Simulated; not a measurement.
Rg, 111 electrons, occupied as [Rn] 5f13 6d9 7s2 7p1 (a chosen configuration; the ground configuration is not known). Calculated with a radial shooting solver on a logarithmic mesh with Libxc functionals: Dirac Kohn-Sham, PBE, spin-unpolarised, spherical densities, point nucleus; open shells are shared between the two j in proportion to 2j + 1. Some entries of the table are withheld. Estimate them.

orbital      occ.  eigenvalue (eV)  <r^2> (bohr^2)  <r> (bohr)
1s1/2           2              (1)       0.0001432    0.009897
2s1/2           2        -38077.68        0.002043     0.04070
2p1/2           2        -36856.92        0.001332     0.03180
2p3/2           4        -26500.93        0.002485     0.04509
3s1/2           2        -10170.49         0.01353      0.1080
3p1/2           2        -9632.628         0.01190      0.1002
3p3/2           4        -7132.782         0.01791      0.1239
3d3/2           4        -6380.086         0.01312      0.1056
3d5/2           6        -5950.940         0.01463      0.1121
4s1/2           2        -2892.391         0.06101      0.2320
4p1/2           2        -2641.065         0.05957      0.2282
4p3/2           4        -1931.672         0.08385      0.2716
4d3/2           4        -1566.914             (2)      0.2630
4d5/2           6        -1452.022             (3)      0.2746
4f5/2           6        -973.1416             (4)      0.2539
4f7/2           8        -939.4790             (5)      0.2593
5s1/2           2        -747.7628          0.2370      0.4600
5p1/2           2        -638.4585          0.2476      0.4692
5p3/2           4        -436.7668          0.3449      0.5543
5d3/2           4        -284.8149          0.3906      0.5871
5d5/2           6        -256.1802          0.4249      0.6126
6s1/2           2        -136.3260          0.9869      0.9411
6p1/2           2         -97.7506           1.139       1.009
5f5/2     5.57143         -77.6186             (6)      0.7143
5f7/2     7.42857         -71.6485             (7)      0.7311
6p3/2           4         -55.7637           1.724       1.240
6d3/2         3.6         -13.6683           3.094       1.636
7s1/2           2         -11.7044           6.463       2.390
6d5/2         5.4         -10.4036           3.637       1.768
7p1/2    0.333333          -4.4465           11.18       3.101
7p3/2    0.666667          -1.7146           25.43       4.627

Answer. 
(1) 1s1/2 eigenvalue (eV): -188175.7
(2) 4d3/2 <r^2> (bohr^2): 0.07972
(3) 4d5/2 <r^2> (bohr^2): 0.08662
(4) 4f5/2 <r^2> (bohr^2): 0.07446
(5) 4f7/2 <r^2> (bohr^2): 0.07749
(6) 5f5/2 <r^2> (bohr^2): 0.5933
(7) 5f7/2 <r^2> (bohr^2): 0.6217

Run time: the calculation behind this took 0.29 s on one thread (processor not recorded).
